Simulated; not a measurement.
Reactions of C$_{3}$H$_{9}$FSi, SMILES `CC(F)C[SiH3]`.

Gas-phase electronic energies from the program, PBE0-D4/def2-TZVP geometries. CBS: MP2 limit from def2 TZ/QZ plus the TZ coupled-cluster correction, frozen cores. This one scheme is used for every species, atoms too. For atomizations the MP2-based limit and the directly extrapolated one differ by several kJ/mol either way, and by 10 to 25 for some Ge, Se and Sn compounds, so smaller differences from it don't rank the levels. Open shells (•) are unrestricted, without spin–orbit coupling. Spin–orbit coupling would lower the free atoms: a little for C, F, Si. One conformer a species, not always the lowest.

Q: Order these by ΔE at CCSD(T)/CBS, lowest first. (Best estimate.)
A. `CC(F)C[SiH3]` → 3 C• + F• + 9 H• + Si•
B. `CC(F)C[SiH3]` + `F[SiH](F)F` → `F[SiH](F)[SiH3]` + `CC(F)CF`
C. `CC(F)C[SiH3]` + H₂ → `CC(C)F` + SiH₄
D. `CC(F)C[SiH3]` + H₂ → `FCC[SiH3]` + CH₄
E. `CC(F)C[SiH3]` + CH₃NH₂ → `CNC(C)F` + `C[SiH3]`
F. `CC(F)C[SiH3]` + `[SiH3]C1BO1` → `CC1([SiH3])BO1` + `FCC[SiH3]`
G. `CC(F)C[SiH3]` + CH₄ → `CCC(C)F` + SiH₄
H. `CC(F)C[SiH3]` + `CSC(C)F` → `CSC(F)[SiH3]` + `CCC(C)F`

A: D (-47.6 kJ/mol), C (-29.9 kJ/mol), E (-19.3 kJ/mol), F (+10.2 kJ/mol), H (+22.6 kJ/mol), G (+37.3 kJ/mol), B (+255.2 kJ/mol), A (+5138.4 kJ/mol).

Largest T1 diagnostic: 0.016, for `[SiH3]C1BO1`.

Wall-clock times of runs on species here (2 to 14 atoms): PBE0-D4/def2-TZVP relaxation (17 runs), 0.15 to 41 s each; PBE0-D4/def2-TZVP vibrational analysis (13 runs), 0.15 s to 3.9 min each. They ran on 2 to 4 threads of various AMD EPYC, Arm Neoverse and Intel Xeon processors (where recorded). Some hosts were shared, and the program was a development build.
